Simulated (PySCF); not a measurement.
## Telling isomers of C₄H₅F₃ apart by NMR

Averaged over atoms made equivalent by symmetry, fast rotation or ring inversion, non-relativistic Hamiltonian, single conformer, isolated molecule. B3LYP/pcJ-1 coupling constants (spin–dipole term left out of most H,H and C,H couplings); shieldings: GIAO PBE0/pcSseg-1; geometry from PBE0-D3(BJ)/def2-SVP; PySCF 2.14.0 with density-fitted response routines.

References, each an isolated molecule treated in the same way: TMS for ¹H (31.27 ppm) and ¹³C (184.41 ppm). Multiplet labels drop J under 1 Hz and among equivalent protons, and merge close values. Unscaled 3J(H,H) run several per cent high. One-bond C–F couplings are unscaled and too large by tens of Hz. Shifts are as computed. Against solution values, carbons near 30 ppm lie about +2 ppm off and those near 130 ppm about +5 ppm. Of 1211 compounds with measured shifts, 218 miss one by over three times the rms of a fit or turn the order of signals round; such compounds aren't used in these exercises.

(1) Tabulate the signals of `C=CCC(F)(F)F`, `C[C@]1(F)CC1(F)F`, `FC(F)(F)C1CC1` and their relative energies.

(2) What is the quickest way to tell C[C@]1(F)CC1(F)F from FC(F)(F)C1CC1?

(3) What is the quickest way to tell C=CCC(F)(F)F from FC(F)(F)C1CC1?

(4) What is the quickest way to tell C=CCC(F)(F)F from C[C@]1(F)CC1(F)F?

Results:

(1) 
```tsv
SMILES	carbon types	δC	δH	E rel. (kcal/mol)
C=CCC(F)(F)F	1×C 1×CH 2×CH2	137.1, 130.6, 129.6, 43.0	6.08 (ddt, 1H), 5.61 (dqq, 1H), 5.58 (dq, 1H), 2.63 (qdt, 2H)	0.0
C[C@]1(F)CC1(F)F	2×C 1×CH2 1×CH3	112.7, 75.8, 23.5, 17.1	1.60 (dt, 3H), 1.49 (m, 1H), 1.01 (m, 1H)	22.1
FC(F)(F)C1CC1	1×C 1×CH 2×CH2	131.7, 15.0, 3.4	1.13 (m, 1H), 0.74 (m, 2H), 0.64 (m, 2H)	1.0
```

Energies are electronic energies at PBE0/pcSseg-1 on these geometries, without zero-point or thermal terms, each for the one conformer computed, which needn't be the lowest.

(2) Count the carbon signals: 4 against 3. The first has a methyl carbon (CH3) at 17.1 ppm, the second a three-membered-ring carbon (CH) at 15.0 ppm. Their most deshielded carbons lie at 112.7 and 131.7 ppm. In the proton spectra the most deshielded non-exchanging signals are 1.60 (dt, J = 18.9, 2.5 Hz, 3H) and 1.13 (m, 1H).

(3) Count the carbon signals: 4 against 3. The first has an alkene CH at 137.1 ppm, the second a three-membered-ring carbon (CH) at 15.0 ppm. Their most deshielded carbons lie at 137.1 and 131.7 ppm. In the proton spectra the most deshielded non-exchanging signals are 6.08 (ddt, J = 18.3, 11.5, 8.2 Hz, 1H) and 1.13 (m, 1H).

(4) Both give the same number of carbon signals, but DEPT or the intensities differ. The first has an alkene CH at 137.1 ppm, the second a methyl carbon (CH3) at 17.1 ppm. Their most deshielded carbons lie at 137.1 and 112.7 ppm. In the proton spectra the most deshielded non-exchanging signals are 6.08 (ddt, J = 18.3, 11.5, 8.2 Hz, 1H) and 1.60 (dt, J = 18.9, 2.5 Hz, 3H).

Wall time of the runs with 12 atoms in the input: PBE0/pcSseg-1 NMR shielding (3 runs), 9.5 to 14 s each; B3LYP/pcJ-1 indirect spin-spin coupling (3 runs), 33 to 42 s each. They ran on one thread (processor not recorded). This isn't a like-for-like benchmark.
